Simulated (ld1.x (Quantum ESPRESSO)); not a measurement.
## PBEsol ultrasoft dataset for chromium, scalar-relativistic all-electron reference.

- Element: chromium
- Generator: ld1.x (Quantum ESPRESSO) 7.5
- Type: ultrasoft
- Functional: PBEsol
- Relativity: scalar-relativistic
- Frozen core: [Ar]
- Valence charge: 6
- Reference configuration: 3d3 4s0 4p0 (charge +3)
- Partial waves: 4s (bound, empty): rcut 2.30, rcutus 2.50 bohr; 4s channel at 2.3 Ry: rcut 2.30, rcutus 2.50 bohr; 4p (bound, empty): rcut 2.00, rcutus 2.55 bohr; 4p channel at 1.8 Ry: rcut 2.00, rcutus 2.55 bohr; 3d (bound): rcut 1.65, rcutus 1.80 bohr; 3d channel at -1.55 Ry: rcut 1.65, rcutus 1.80 bohr
- Local potential: all-electron potential smoothed inside 1.40 bohr (lloc = -1)
- Core correction: Bessel-smoothed model core inside 1.15 bohr
- Augmentation charge: PSQ, radius 1.75 bohr

All-electron outer shells of the reference configuration (PBEsol, scalar-relativistic, ld1.x):

```
shell  level (eV)  outermost node (bohr)  outermost maximum (bohr)
   3p      -83.60                   0.33                      0.79
   3d      -39.08                      –                      0.80
   4s      -28.70                   1.08                      2.19
   4p      -22.38                   1.16                      2.48
```

Task: Estimate the cutoffs (Ry, on a coarse ladder) from which the occupation-weighted sum of valence levels, in a spherical-Bessel basis at the reference potential, stays within 10 and 1 mRy of its value at 400 Ry.

Result: 30 Ry and 50 Ry.

Task: What does a ghost test show?

Result: Ghost state, extra bound levels that the all-electron valence spectrum of the same l lacks: s at -82.2 eV. A true bound ghost makes a file unfit for plane-wave use.

Task: Is the overlap operator S = 1 + Σ q|β⟩⟨β| positive definite (Bessel basis up to 400 Ry)?

Result: Yes: its lowest eigenvalue is 0.32 (d channel).

Test run stopped at test 1 of 7 (negative rho).

Run time: the run behind this took 1.4 s of wall time on one thread (processor not recorded).
